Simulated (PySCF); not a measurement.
**TDDFT excited states: C4H11PSi**

C₄H₁₁PSi.
Cartesian coordinates in Å at the PBE0-D3(BJ)/def2-SVP level; atoms count from 1:
```xyz
17
C4H11PSi angstrom
C     -1.288    1.442    0.059
C     -0.659    0.099   -0.252
C     -1.452   -1.164    0.122
P      0.135   -2.100    0.515
C      0.629   -0.271    0.527
Si     2.299    0.251   -0.155
H     -2.220    1.586   -0.509
H     -0.607    2.270   -0.196
H     -1.531    1.523    1.132
H     -0.431    0.046   -1.333
H     -2.005   -1.023    1.066
H     -2.140   -1.582   -0.628
H      0.499   -2.319   -0.856
H      0.546    0.062    1.578
H      2.443    1.742   -0.157
H      3.407   -0.328    0.667
H      2.434   -0.237   -1.563
```

Method used: TDDFT CAM-B3LYP/def2-SVPD, vertical, gas phase, core orbitals frozen in the response (PySCF 2.14.0, density-fitted response routines).

Task: What does the calculation give for the low-lying excited states?

Result: 

```tsv
state	λ (nm)	E (eV)	f	|μ| (D)	main configurations (H = HOMO, L = LUMO)
S1	212.8	5.83	0.057	1.61	H→L (74%), H→L+1 (14%)
S2	197.0	6.29	0.028	1.08	H→L+1 (64%), H→L (9%), H→L+3 (8%)
S3	182.7	6.79	0.106	2.03	H→L+3 (46%), H→L+5 (23%), H→L+2 (16%)
S4	170.3	7.28	0.0044	0.40	H→L+4 (42%), H→L+3 (15%), H→L+2 (10%)
S5	168.5	7.36	0.026	0.96	H-1→L (42%), H→L+4 (19%)
S6	166.0	7.47	0.020	0.83	H-1→L (39%), H→L+2 (12%), H→L+5 (11%)
S7	162.6	7.63	0.028	0.98	H-1→L+1 (37%), H→L+5 (17%), H→L+2 (12%)
S8	161.5	7.68	0.047	1.26	H-1→L+1 (39%), H→L+5 (25%), H→L+2 (12%)
S9	157.9	7.85	0.012	0.64	H-2→L (31%), H→L+6 (25%), H→L+2 (16%)
S10	156.1	7.94	0.026	0.93	H→L+7 (64%), H→L+6 (16%)
```

Triplets, Tamm–Dancoff:

```json
{"state": "T1", "E (eV)": "4.73", "λ (nm)": "262.2", "main configurations (H = HOMO, L = LUMO)": "H→L (64%), H→L+1 (13%)"}
{"state": "T2", "E (eV)": "5.37", "λ (nm)": "231.0", "main configurations (H = HOMO, L = LUMO)": "H→L+1 (42%), H→L+5 (11%), H→L+6 (10%)"}
{"state": "T3", "E (eV)": "6.42", "λ (nm)": "193.1", "main configurations (H = HOMO, L = LUMO)": "H→L+3 (51%), H→L+5 (19%)"}
{"state": "T4", "E (eV)": "6.69", "λ (nm)": "185.2", "main configurations (H = HOMO, L = LUMO)": "H-1→L (62%)"}
```

The lowest singlet lies at 5.83 eV (213 nm, ultraviolet) and is of moderate strength; its leading configuration is HOMO→LUMO (74%). The strongest level in the table is S3 at 6.79 eV (183 nm, f = 0.106). Löwdin shares by element: HOMO phosphorus 56%, carbon 29% or more; LUMO phosphorus 27%, silicon 21%, carbon 10% or more, hydrogen 6% or more (atoms not listed hold the other 35%). The listed states span 2.11 eV. Weighted by f, the mean energy of these states is 6.98 eV. Orbital energies (eV): HOMO-3 -10.65, HOMO-2 -10.27, HOMO-1 -9.56, HOMO -8.11, LUMO 1.04, LUMO+1 1.20, LUMO+2 1.56. No computed singlet lies in the visible range (380 to 750 nm); the lowest, at 213 nm, stands 2.56 eV above its violet end (3.26 eV). All these states lie below the vertical ionisation energy of 8.83 eV (ΔSCF). Singlets were solved by full linear response, triplets in the Tamm–Dancoff approximation.

Hardware: one thread, Arm Neoverse V2 (aarch64), shared host with 96 logical CPUs at a one-minute load of 65. Cost: 73 s wall, 1.0 GiB resident at most.

One conformer stands for the species.

Without π bonds the low states are Rydberg-like; a valence basis with one diffuse set may place them up to an eV too high.
